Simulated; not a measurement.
Another site gives an ion 0.76 eV lower (`CO[C-]=O`) at the level frozen-core CCSD(T)/aug-cc-pVTZ // r2SCAN-D4/def2-TZVPD.

Species: C2H3O2, SMILES `[CH2-]OC=O` (not the most acidic site) (charge -1, multiplicity 1), formula C2H3O2.

Q: How many basis functions does the program with frozen-core CCSD(T)/aug-cc-pVTZ // r2SCAN-D4/def2-TZVPD use, how many core orbitals are frozen, and how many electrons are correlated?

A: 253 basis functions and 4 frozen orbitals, which leaves 24 correlated electrons. Core time is of the order of minutes.
